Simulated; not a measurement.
CH₃F₂GaSe, SMILES `[F][Ga]([F])[CH2][SeH]`. Total charge 0; spin multiplicity 1.

```xyz
8

F    -1.9888    1.0045    0.8791
Ga   -0.3339    1.0962    0.3262
F     0.0999    2.6939   -0.2194
C     0.7933   -0.4713    0.2111
Se    0.0856   -1.3749   -1.3918
H     1.8190   -0.2020   -0.0352
H     0.7803   -1.1427    1.0651
H    -1.2555   -1.6038   -0.8351
```

(1) What are the harmonic wavenumbers in cm⁻¹ at PBE0-D4/def2-TZVP (finite differences of forces, unscaled)? (An estimate is asked.)

(2) Is this a minimum?

(3) Give the ideal-gas thermochemistry at 298.15 K and 1 bar (rigid rotor, harmonic oscillator; point group C1, symmetry number 1).

(4) And at 400, 500, 600, 800 and 1000 K?

Answers

(1) The program gave: 41, 62, 138, 182, 203, 229, 555, 621, 650, 697, 705, 821, 1055, 1088, 1405, 2436, 3119, 3195.

(2) Yes, all 18 modes are real.

(3) Zero-point energy 102.9 kJ/mol; H(298) − E = 125.5 kJ/mol; entropy 384.2 J/(mol·K), of which translation 175.0, rotation 121.2, vibration 88.0; G(298) − E = 10.9 kJ/mol. Modes under 100 cm⁻¹ are hindered rotations or soft bends, so the harmonic entropy is rough.

(4) 
```
T (K)  H − E (kJ/mol)  S (J/mol/K)  G − E (kJ/mol)
  400           137.0        417.4           -29.9
  500           149.5        445.3           -73.1
  600           162.9        469.7          -118.9
  800           191.6        510.8          -217.1
 1000           222.0        544.7          -322.7
```

Wall times of runs on this molecule (8 atoms): PBE0-D4/def2-TZVP relaxation, 1.8 min; PBE0-D4/def2-TZVP vibrational analysis, 3.2 min. They ran on 4 threads of Arm Neoverse V2. The hosts were shared, and the program was a development build.
